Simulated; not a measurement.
Nudged elastic band run: CH₄O₂SSi

Input:

```yaml
crystal:
  periodic: [false, false, false]
  atoms:
    - { symbol: O, position_ang: [-2.056564, 0.264583, -0.366381] }
    - { symbol: C, position_ang: [-0.976011, 0.847332, -0.518878] }
    - { symbol: Si, position_ang: [0.640353, -0.208882, -0.363326] }
    - { symbol: O, position_ang: [0.01295, -1.781731, -0.167149] }
    - { symbol: S, position_ang: [1.855446, 0.54717, 1.326133] }
    - { symbol: H, position_ang: [-0.945733, 1.932294, -0.70677] }
    - { symbol: H, position_ang: [1.553873, -0.13074, -1.532608] }
    - { symbol: H, position_ang: [-0.94345, -1.900961, -0.029783] }
    - { symbol: H, position_ang: [0.947735, 0.384534, 2.341762] }
basis:
  gaussian: { orbitals: "6-31G" }
hamiltonian:
  xc: cam_b3lyp
  dispersion: d4
neb:
  order_check: false
  images: 5
  f_tol: 0.05
  max_iterations: 60
  initial_path: idpp
  final_atoms:
    - { symbol: O, position_ang: [-1.1117356, 1.70986195, 0.60310892] }
    - { symbol: C, position_ang: [-0.90122773, 0.98150594, -0.37107037] }
    - { symbol: Si, position_ang: [0.57187011, -0.28798301, -0.38699169] }
    - { symbol: O, position_ang: [-0.029762, -1.85498118, -0.69802329] }
    - { symbol: S, position_ang: [1.48739446, -0.0095435, 1.60289251] }
    - { symbol: H, position_ang: [-1.56449455, 1.03173056, -1.25126601] }
    - { symbol: H, position_ang: [1.51749846, -0.02639285, -1.50239959] }
    - { symbol: H, position_ang: [-0.40550137, -2.46697087, -0.0498614] }
    - { symbol: H, position_ang: [0.52455721, 0.87637195, 2.03661092] }
```

Launched with:

```bash
$ dft run input.yaml --threads 1 --pin off --max-ram 2048MiB --backend cpu --events-out ev --progress --plain --runs-dir out
```

Output, in part (warnings, iteration lines, the closing report on the highest movable image, with atoms numbered from 0):

```
NEB end point (image 0): max|allowed force component| = 9.534e-3 eV/Å (the criterion of neb.relax_end_points is 1.000e-2)
NEB end point (image 6): max|allowed force component| = 6.229e-3 eV/Å (the criterion of neb.relax_end_points is 1.000e-2)
NEB iter   1: max|band force component| = 1.293e0 eV/Å  barrier→ = 0.1458 eV  barrier← = 0.1797 eV  Δτ_max = 0.0969 Å  (208 SCF iters)
NEB iter   2: max|band force component| = 6.977e-1 eV/Å  barrier→ = 0.0584 eV  barrier← = 0.0923 eV  Δτ_max = 0.1157 Å  (180 SCF iters)
NEB iter   3: max|band force component| = 1.037e0 eV/Å  barrier→ = 0.1131 eV  barrier← = 0.1470 eV  Δτ_max = 0.0587 Å  (176 SCF iters)
NEB iter   4: max|band force component| = 8.110e-1 eV/Å  barrier→ = 0.0510 eV  barrier← = 0.0850 eV  Δτ_max = 0.0582 Å  (175 SCF iters)
NEB iter   5: max|band force component| = 1.907e-1 eV/Å  barrier→ = 0.0415 eV  barrier← = 0.0754 eV  CI = image 3  Δτ_max = 0.0489 Å  (178 SCF iters)
NEB iter   6: max|band force component| = 4.875e-2 eV/Å  barrier→ = 0.0417 eV  barrier← = 0.0756 eV  CI = image 3  Δτ_max = 0.0000 Å  (325 SCF iters)
Total energy: -23903.81493351 eV, -878.4489962188 hartree
Atom 0 at    -1.805301     0.813124     0.495414 Å, force    -0.003442     0.027529    -0.014370 eV/Å
Atom 1 at    -0.892038     1.061164    -0.299851 Å, force     0.005549    -0.030000     0.033991 eV/Å
Atom 2 at     0.611596    -0.151446    -0.422042 Å, force     0.000351    -0.003138    -0.002081 eV/Å
Atom 3 at     0.035220    -1.682808    -0.893413 Å, force    -0.000035    -0.007391    -0.025947 eV/Å
Atom 4 at     1.597926    -0.062440     1.563264 Å, force     0.005819    -0.005399    -0.001318 eV/Å
Atom 5 at    -0.933762     1.963975    -0.932804 Å, force    -0.008222     0.015287    -0.008526 eV/Å
Atom 6 at     1.632408     0.220408    -1.431704 Å, force     0.002181     0.007744    -0.001086 eV/Å
Atom 7 at    -0.626428    -2.220345    -0.436829 Å, force     0.006668    -0.008896     0.018389 eV/Å
Atom 8 at     0.468976     0.011967     2.340964 Å, force    -0.008869     0.004264     0.000948 eV/Å
Dipole moment:    -0.194343     0.158389    -0.203232 e Å
```

It converged. A vibrational analysis at the climbing image gives one clearly imaginary mode, 66i cm⁻¹: a first-order saddle point. Limits of this set-up: no polarisation functions.

Final band (atoms are numbered from 1 in the order of the input):

```csv
image,path coordinate (Å),energy (kcal/mol),dihedral H6–C2–Si3–O4 (°)
0,0.00,0.0,-177
1,0.50,0.3,-160
2,1.00,0.9,-139
3,1.50,1.0,-120
4,2.03,0.5,-97
5,2.56,-0.3,-76
6,3.09,-0.8,-55
```

Time of the run: 2.3 min on 1 CPU thread of a shared host.
